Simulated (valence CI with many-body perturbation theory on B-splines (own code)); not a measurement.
Level structure of Mc76+

Computed by valence CI with perturbative core correlation (CI+MBPT): three valence electrons over a frozen Dirac-Fock core [Kr], radial functions for each j: 7 s, 7 p, 8 d, 6 f, 4 g, 1 h, with the one-electron correlation potential Σ1 (screened to all orders), the two-electron term Σ2, the three-electron term Σ3, Breit, model QED; selected single and double excitations, second order for the rest, scaled by the run's own slope (own B-spline code, finite nucleus).

The last digits are not significant, and no measured levels were compared; by estimate large intervals hold to a few tenths of a per cent, small ones and those within an open d or f shell to about a per cent. The list stops below the first excitations out of the core. Only levels of the ground parity were solved; by the run's estimate the other parity begins above the list, which can be wrong where configurations are misplaced. The start configuration was taken from a lighter ion of the sequence.

Levels 1 to 7 of 7, with energies above the lowest level, (4d3/2^3) J=3/2. "Leading %" is the weight of the configuration and term that name the level; weights of strongly mixed levels are sums over their largest components and can fall short, so below about 35 % the name and the second component can differ from the true leading terms, or belong to a minority configuration. In the jj column 3d3/2^4 stands for four electrons in 3d with j = 3/2. Lifetimes count E1, E2, E3, M1 and M2 decay at the calculated energies, and are blank where another channel may lead or the interval is too uncertain; long ones can be off by a factor of two.

```
No.  Configuration  Term    J  E (cm⁻¹)  Leading %      g  Second component  Lifetime             Leading jj
  1            4d3    2D  3/2         0         44  0.766       36 % 4d3 4F                  4d3/2^3 (100 %)
  2            4d3    4F  5/2   1421800         77  1.059       21 % 4d3 2D   17.0 ns  4d3/2^2 4d5/2 (100 %)
  3            4d3    4P  3/2   1452400         38  1.140       35 % 4d3 4F   22.0 ns  4d3/2^2 4d5/2 (100 %)
  4            4d3    2H  9/2   1480200         51  1.013       40 % 4d3 2G            4d3/2^2 4d5/2 (100 %)
  5            4d3    2G  7/2   1485900         51  1.022       26 % 4d3 2F   7.21 μs  4d3/2^2 4d5/2 (100 %)
  6            4d3    4P  1/2   1486000         55  1.749       45 % 4d3 2P   59.6 ns  4d3/2^2 4d5/2 (100 %)
  7            4d3    2D  5/2   1631500         55  1.183       25 % 4d3 2F    312 ns  4d3/2^2 4d5/2 (100 %)
```

The ionisation energy to 4d2 3F_2 of the next ion comes out as 6136.9 eV. All 7 levels together are meant to be complete up to 2111800 cm⁻¹.

Run time: the calculation behind this took 37 s (wall time) on one thread of Arm Neoverse V1. The host was shared with other jobs.
